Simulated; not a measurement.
`[SiH3]O[SiH2][GaH2]` + H₂ → `[SiH3]O[SiH3]` + `[GaH3]` at 600 K and 1 bar (hydrogenolysis of the Si–Ga bond).

Computed with an electronic-structure code on PBE0-D4/def2-TZVP structures; ΔE is electronic, products minus reactants. CBS: MP2 limit from def2 TZ/QZ plus the TZ coupled-cluster correction, frozen cores. This one scheme is used for every species. For Ga outer-core shells are correlated without core-valence functions, which leaves a few kJ/mol of doubt a bond. Scalar relativity is left out up to krypton. One conformer a species, not always the lowest.

```json
{"species": "`[SiH3]O[SiH2][GaH2]`", "CCSD(T)/CBS energy (Eh)": "-2581.53792", "H − E (kJ/mol)": "229.9", "S (J/(mol·K))": "476.9"}
{"species": "H₂", "CCSD(T)/CBS energy (Eh)": "-1.17544", "H − E (kJ/mol)": "43.9", "S (J/(mol·K))": "150.8"}
{"species": "`[SiH3]O[SiH3]`", "CCSD(T)/CBS energy (Eh)": "-657.01000", "H − E (kJ/mol)": "196.3", "S (J/(mol·K))": "409.5"}
{"species": "`[GaH3]`", "CCSD(T)/CBS energy (Eh)": "-1925.70545", "H − E (kJ/mol)": "74.9", "S (J/(mol·K))": "253.2"}
```

H − E and S are ideal-gas, rigid-rotor, harmonic terms from PBE0-D4/def2-TZVP, for one conformer and one mirror image of each species. For small species the MP2-based limit differs from directly extrapolated CCSD(T) by up to some mEh (0.8 for H₂); such offsets cancel only in part. 1 Eh = 2625.50 kJ/mol, R = 8.31446 J/(mol·K).

Q: By hand: ΔE, ΔH, ΔS and ΔG.

A: ΔE = (-657.01000) + (-1925.70545) − (-2581.53792) − (-1.17544) = -0.00209 Eh = -5.5 kJ/mol. Δ(H − E) = 196.3 + 74.9 − 229.9 − 43.9 = -2.6, so ΔH = -8.1 kJ/mol. ΔS = 409.5 + 253.2 − 476.9 − 150.8 = 35.0 J/(mol·K). ΔG = -8.1 − 600 × (35.0)/1000 = -29.1 kJ/mol.

Q: By hand: the equilibrium constant, and the temperature at which ΔG would vanish if ΔH and ΔS stayed fixed.

A: log₁₀ K = −ΔG/(RT ln 10) = 2.5. ΔH and −TΔS have one sign here, so there is no such temperature.

TΔS isn't small against ΔH here. A doubt of 5 kJ/mol in ΔE shifts log₁₀ K by 0.4 here. Other conformers and mirror images would add mixing entropy, several J/(mol·K) or more a flexible species. Modes under 60 cm⁻¹, often nearly free rotors, make the harmonic entropy too high. These are equilibria of isolated gas molecules and say nothing of rates. Largest T1 diagnostic: 0.013 (customary marks: 0.02 for closed shells, 0.045 for open ones).

Wall times of runs on species here (2 to 11 atoms): PBE0-D4/def2-TZVP relaxation (4 runs), 0.15 to 54 s each; PBE0-D4/def2-TZVP vibrational analysis (4 runs), 0.15 s to 2.3 min each. They ran on 2 to 4 threads of Arm Neoverse V2 or Intel Xeon at 2.6 GHz (where recorded). Some hosts were shared with other jobs. The program was a development build.
